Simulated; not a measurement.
All-electron atom: Re in [Kr] 4d10 4f14 5s2 5p5.75 5d5 6s2 6d0.25 (fractional occupations, a model configuration).

Method: Dirac Kohn-Sham, PBE, spin-unpolarised, spherical densities, point nucleus; open shells are shared between the two j in proportion to 2j + 1; computed with a radial shooting solver on a logarithmic mesh with Libxc functionals.

Energy parts (hartree):
total: -16717.3299
kinetic: 18910.1754
electron-nucleus: -41820.8064
Hartree: 6526.0961
exchange-correlation: -332.7950

Orbitals (lengths in bohr, moments of r in powers of bohr; <r^-3> diverges for s and p1/2; r(90%) holds 90 % of the orbital's charge):
| orbital | occ. | eigenvalue (hartree) | <r^-3> | <1/r> | <r^2> | r(90%) |
|---|---|---|---|---|---|---|
| 1s1/2 | 2 | -2630.012 | - | 88.81 | 0.0004477 | 0.0329 |
| 2s1/2 | 2 | -455.7493 | - | 21.65 | 0.006816 | 0.118 |
| 2p1/2 | 2 | -436.0328 | - | 21.60 | 0.004859 | 0.104 |
| 2p3/2 | 4 | -383.1185 | 17100 | 18.04 | 0.006057 | 0.115 |
| 3s1/2 | 2 | -105.5863 | - | 7.946 | 0.04446 | 0.290 |
| 3p1/2 | 2 | -96.79885 | - | 7.858 | 0.04075 | 0.281 |
| 3p3/2 | 4 | -85.30742 | 3891 | 6.936 | 0.04730 | 0.302 |
| 3d3/2 | 4 | -70.57566 | 674.2 | 6.831 | 0.03659 | 0.275 |
| 3d5/2 | 6 | -68.08169 | 570.6 | 6.614 | 0.03839 | 0.281 |
| 4s1/2 | 2 | -22.11712 | - | 3.343 | 0.2192 | 0.633 |
| 4p1/2 | 2 | -18.45284 | - | 3.232 | 0.2256 | 0.647 |
| 4p3/2 | 4 | -15.77227 | 908.6 | 2.911 | 0.2604 | 0.695 |
| 4d3/2 | 4 | -9.76352 | 138.6 | 2.699 | 0.2822 | 0.739 |
| 4d5/2 | 6 | -9.26831 | 114.8 | 2.622 | 0.2951 | 0.756 |
| 5s1/2 | 2 | -3.22280 | - | 1.308 | 1.203 | 1.49 |
| 5p1/2 | 1.91667 | -2.11351 | - | 1.179 | 1.458 | 1.65 |
| 5p3/2 | 3.83333 | -1.70727 | 135.1 | 1.065 | 1.732 | 1.80 |
| 4f5/2 | 6 | -1.70615 | 21.59 | 2.181 | 0.4116 | 0.946 |
| 4f7/2 | 8 | -1.61377 | 20.56 | 2.150 | 0.4248 | 0.961 |
| 5d3/2 | 2 | -0.29477 | 9.944 | 0.7224 | 4.021 | 2.89 |
| 6s1/2 | 2 | -0.27440 | - | 0.4268 | 10.11 | 4.41 |
| 5d5/2 | 3 | -0.26063 | 7.873 | 0.6927 | 4.392 | 3.03 |
| 6d3/2 | 0.1 | -0.01015 | 0.004530 | 0.04996 | 554.5 | 31.4 |
| 6d5/2 | 0.15 | -0.01014 | 0.004133 | 0.04979 | 556.3 | 31.4 |

The highest occupied level is 6d5/2 at -0.276 eV. The density falls to 0.001 e/bohr^3 at r = 4.59 bohr.

Run on one thread of a shared host, so times are rough (Arm Neoverse V2): 0.52 s of CPU time, 0.52 s wall, 49 iterations on 2728 mesh points.

Empty levels of this run are not shown, since the potential may be unsettled where no density lies.
